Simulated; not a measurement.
A set of 12 reactions (redistribution), with CCSD(T)/CBS values in kJ/mol:

```
                                                                                       reaction     ΔE
`C[CH2][Al]([F])[SiH3]` + `C[SiH2][AlH][AlH2]` → `C[SiH2][Al]([F])[SiH3]` + `C[CH2][AlH][AlH2]`    8.7
                    `[O]=[W](=[O])([F])[Cl]` + `CN(C)BN` → `C[N](C)[W](=[O])(=[O])[F]` + `NBCl`   24.5
                                          `N[SiH](O)Br` + `NCB(O)O` → `NC[SiH](N)O` + `OB(O)Br`   51.1
               `S[SiH2][GeH3]` + `C[O][Ga]([SH])[Br]` → `CO[SiH2][GeH3]` + `[SH][Ga]([SH])[Br]`  -61.1
                                            `CBCC(O)=S` + `B[SiH2]N` → `CB[SiH2]N` + `BCC(O)=S`    6.3
            `F[Si](F)(Cl)[NH][GeH2][Cl]` + `C[SiH3]` → `F[Si](F)([SiH3])Cl` + `C[NH][GeH2][Cl]`  164.7
        `[CH3][Sn]([F])([F])[SH]` + `[Cl][Mg][Br]` → `[CH3][Sn]([F])([F])[Br]` + `[SH][Mg][Cl]`   35.1
                `C[SiH2]OCO` + `[CH3][Al]([OH])[SiH3]` → `OCO[SiH3]` + `C[SiH2][Al]([CH3])[OH]`   24.2
                                `O=[CH][GeH3]` + `C[SiH2]BCl` → `O=[CH][GeH2][Cl]` + `B[SiH2]C`   30.8
     `[NH2][SnH]([OH])[F]` + `O[SiH](F)N[SiH2]F` → `[NH2][SnH2][F]` + `O[Si@@H](F)N[Si@@H](O)F`  -90.6
                      `[NH2][SnH]([OH])[F]` + `CN(C)[Si]N` → `C[N](C)[SnH]([OH])[F]` + `N[Si]N`    7.2
                            `NB(Cl)Br` + `CO[SiH](O)[SiH2]O` → `COB(N)Br` + `O[SiH2][SiH](O)Cl`  -45.5
```

Gas-phase electronic energies from the program, PBE0-D4/def2-TZVP geometries. CCSD(T)/CBS is the MP2 limit (def2-TZVPP, def2-QZVPP) plus CCSD(T) − MP2 in def2-TZVPP, frozen cores. This one scheme is used for every species. Functionals use def2-TZVPP. B3LYP here is the variant with VWN-RPA as its local correlation; programs differ in this. Elements past krypton have def2 core potentials. For Br, Ga, Ge, Mg, Sn, W outer-core shells are correlated without core-valence functions, which leaves a few kJ/mol of doubt a bond. Scalar relativity is left out up to krypton. Each species was taken in one conformer, which may not be the lowest.

Problem. Give the mean, mean absolute and largest difference (level minus CCSD(T)/CBS, kJ/mol) for: PBE-D4, r2SCAN-D4, PBE0-D4, ωB97M-V, B2PLYP, PBE, B3LYP, MP2/def2-TZVPP, SCS-MP2/def2-TZVPP, HF/def2-QZVPP, MP2/def2-QZVPP, SCS-MP2/def2-QZVPP, HF/CBS(def2), MP2/CBS(def2). (Best estimate.)

Solution. The calculation gave: 
```json
{"level": "PBE-D4", "mean": "-1.0", "mean absolute": "4.7", "largest": "-26.4"}
{"level": "r2SCAN-D4", "mean": "0.1", "mean absolute": "2.8", "largest": "-8.3"}
{"level": "PBE0-D4", "mean": "-0.8", "mean absolute": "3.3", "largest": "-13.7"}
{"level": "ωB97M-V", "mean": "-0.1", "mean absolute": "2.8", "largest": "-9.7"}
{"level": "B2PLYP", "mean": "0.0", "mean absolute": "2.2", "largest": "6.6"}
{"level": "PBE", "mean": "-1.0", "mean absolute": "5.3", "largest": "-30.6"}
{"level": "B3LYP", "mean": "-1.4", "mean absolute": "3.3", "largest": "-14.7"}
{"level": "MP2/def2-TZVPP", "mean": "1.6", "mean absolute": "3.0", "largest": "11.1"}
{"level": "SCS-MP2/def2-TZVPP", "mean": "0.7", "mean absolute": "2.8", "largest": "6.2"}
{"level": "HF/def2-QZVPP", "mean": "-2.0", "mean absolute": "6.1", "largest": "-20.8"}
{"level": "MP2/def2-QZVPP", "mean": "1.6", "mean absolute": "2.2", "largest": "10.8"}
{"level": "SCS-MP2/def2-QZVPP", "mean": "0.7", "mean absolute": "2.4", "largest": "6.0"}
{"level": "HF/CBS(def2)", "mean": "-2.0", "mean absolute": "6.1", "largest": "-20.8"}
{"level": "MP2/CBS(def2)", "mean": "1.5", "mean absolute": "1.9", "largest": "10.0"}
```

The largest T1 diagnostic in the set is 0.022, for `[O]=[W](=[O])([F])[Cl]` (customary mark 0.02).

CCSD(T)/CBS is a level of theory with its own doubt, and the functionals carry their triple-zeta basis error, so these figures describe this set and don't rank the functionals.

Wall times of runs on species here (3 to 14 atoms): PBE-D4/def2-TZVPP single point (47 runs), 0.7 to 9 s each on 2 to 4 threads, plus one NVIDIA H100 GPU for 6 of the runs; r2SCAN-D4/def2-TZVPP single point (47 runs), 1.3 to 15 s each on 2 to 4 threads, plus one NVIDIA H100 GPU for 6 of the runs; CCSD(T)/def2-QZVPP single point, 10 s on one NVIDIA H100 GPU, with 2 threads; wB97M-V/def2-TZVPP single point (47 runs), 2.7 to 31 s each on 2 to 4 threads, plus one NVIDIA H100 GPU for 6 of the runs; PBE0-D4/def2-TZVP relaxation (47 runs), 2.9 s to 3.1 min each on 2 to 4 threads, plus one NVIDIA H100 GPU for 9 of the runs; PBE0-D4/def2-TZVP vibrational analysis (31 runs), 15 s to 4.7 min each on 2 to 4 threads, plus one NVIDIA H100 GPU for 2 of the runs. They ran on various AMD EPYC, Arm Neoverse and Intel Xeon processors (where recorded). Some hosts and some GPUs were shared with other jobs. The program was a development build.
